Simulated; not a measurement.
Bi, multiplicity 8 (a higher spin typed on purpose: the atom's ground state is a quartet, so this is an excited state) (core potentials on Bi).

Here is a job for the program.
Input:
```yaml
crystal:
  periodic: [false, false, false]
  atoms:
    - {symbol: Bi, position_ang: [0.00000000, 0.00000000, 0.00000000]}
basis:
  gaussian:
    orbitals: def2-SV_P_.json
hamiltonian:
  xc: {name: SVWN5}
magnetization: {spin_polarized: false, initial_magnetization: 7}
```
The basis file holds def2-SV(P) in the JSON format of the Basis Set Exchange.

**Question.** How many (spherical) basis functions does this run use?

**Answer.** 
| Quantity | Result |
|---|---|
| number of basis functions | 26 |
